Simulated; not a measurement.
## Relaxing a trial structure of C2H8Ge2

The starting geometry of this gas-phase singlet was optimised with GFN2-xTB; its bonds are those of `[CH3][GeH2][CH2][GeH]`.

```xyz
12

C     1.0998    0.6495    0.4015
C    -1.3807   -1.0215   -0.9534
Ge    0.5480   -0.6493   -0.9874
Ge    0.3994    2.4876   -0.0176
H    -1.6771   -1.4005    0.0212
H    -1.6524   -1.7600   -1.7023
H    -1.9446   -0.1129   -1.1462
H    -1.1095    2.1010    0.4644
H     0.9464   -0.1502   -2.3593
H     2.1924    0.6602    0.4376
H     0.7405    0.2856    1.3649
H     1.3337   -1.9319   -0.8043
```

**Question.** Predict what it relaxes into with r2SCAN-D4/def2-SVP.

**Answer.** New bonds form, giving a structure with H9 bridging Ge4 and Ge3, given below by its coordinates. Distances that change by over a tenth: Ge3–H9 (1.51 → 1.69 Å). Contacts that close: Ge3–Ge4 (3.29 → 2.69 Å), Ge4–H9 (3.57 → 1.88 Å).

The energy falls by 0.28 eV over 22 steps:

```
step  E − E(last) (eV)
   1             0.280
   3             0.219
   6             0.215
   8             0.208
  10             0.175
  13             0.070
  15             0.011
  17             0.001
  20             0.000
  22             0.000
```

Final geometry (Å):

```yaml
atoms:
  - { symbol: C, position_ang: [1.0191, 0.5614, 0.6794] }
  - { symbol: C, position_ang: [-1.3830, -1.2007, -0.7964] }
  - { symbol: Ge, position_ang: [0.4538, -0.5732, -0.7591] }
  - { symbol: Ge, position_ang: [0.8966, 2.0762, -0.7202] }
  - { symbol: H, position_ang: [-1.4791, -2.1057, -0.1775] }
  - { symbol: H, position_ang: [-1.6950, -1.4384, -1.8232] }
  - { symbol: H, position_ang: [-2.0389, -0.4163, -0.3933] }
  - { symbol: H, position_ang: [-0.6953, 2.1279, -0.5875] }
  - { symbol: H, position_ang: [0.5846, 0.6561, -1.9067] }
  - { symbol: H, position_ang: [2.0389, 0.3755, 1.0400] }
  - { symbol: H, position_ang: [0.2990, 0.6339, 1.5044] }
  - { symbol: H, position_ang: [1.4950, -1.5391, -1.3411] }
```

Frequencies at the end are all real (lowest 106 cm⁻¹). Run with an electronic-structure code, 39 s on 2 threads of Intel(R) Xeon(R) 6975P-C (Granite Rapids), on a shared host.
